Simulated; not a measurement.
Species: Th. Configuration: [Rn] 6d1.5 7s2 7p0.5 (fractional occupations, a model configuration).

Calculated with a radial shooting solver on a logarithmic mesh with Libxc functionals: scalar-relativistic Kohn-Sham, BLYP, spin-polarised, spherical densities, finite nucleus; open shells are filled with parallel spins first (spin-orbit coupling, left out, can overturn this in heavy ions); Fermi nuclear charge, rms radius 5.7848 fm.

Energy parts (hartree):
total: -26434.6565
kinetic: 30779.4030
electron-nucleus: -66628.7532
Hartree: 9869.0931
exchange-correlation: -454.3994

Orbitals (lengths in bohr, moments of r in powers of bohr):
orbital  occ.  eigenvalue (hartree)      <r^2>
1s up       1             -4039.498  0.0002786
1s down     1             -4039.498  0.0002786
2s up       1             -749.1983   0.004174
2s down     1             -749.1975   0.004174
2p up       3             -627.4602   0.003689
2p down     3             -627.4595   0.003689
3s up       1             -187.8056    0.02673
3s down     1             -187.8053    0.02673
3p up       3             -153.7951    0.02842
3p down     3             -153.7948    0.02842
3d up       5             -123.1696    0.02364
3d down     5             -123.1690    0.02364
4s up       1             -47.23251     0.1242
4s down     1             -47.23176     0.1242
4p up       3             -36.10596     0.1443
4p down     3             -36.10525     0.1443
4d up       5             -24.53225     0.1581
4d down     5             -24.53140     0.1581
4f up       7             -12.13991     0.1610
4f down     7             -12.13900     0.1610
5s up       1             -10.43166     0.5434
5s down     1             -10.42906     0.5435
5p up       3              -7.03762     0.6910
5p down     3              -7.03520     0.6910
5d up       5              -3.37520     0.9803
5d down     5              -3.37285     0.9795
6s up       1              -1.72552      2.629
6s down     1              -1.71525      2.612
6p up       3              -0.89871      3.951
6p down     3              -0.88119      3.917
7s up       1              -0.18619      17.56
7s down     1              -0.16714      18.34
6d up     1.5              -0.14661      10.76
6d down     0              -0.12357      11.21
7p up     0.5              -0.05963      37.49
7p down     0              -0.04925      41.91

The highest occupied level is 7p up at -1.623 eV. The configuration is held as typed, so some empty levels lie below it. Summed over all electrons, <r^2> = 120.1 bohr^2, which gives a Langevin (diamagnetic) susceptibility term of -95.1 x 10^-6 cm^3/mol.

The calculation behind this took 0.31 s of wall time on one thread (processor not recorded).
